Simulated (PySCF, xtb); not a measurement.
methylselanylethene (C3H6Se), SMILES C[Se]C=C.

xtb with GFN2-xTB at its own geometry gives an orbital gap of 3.75 eV and a dipole moment of 2.16 D.

Coordinates come from a B3LYP-D3(BJ)/def2-SVP optimisation. One conformer was computed; it need not be the lowest.

What does PBE/def2-TZVP (PySCF) give? (An estimate is asked for; the answer gives what the named calculation found.)

gap 3.89 eV (levels -4.98 and -1.09 eV), dipole 1.38 D.
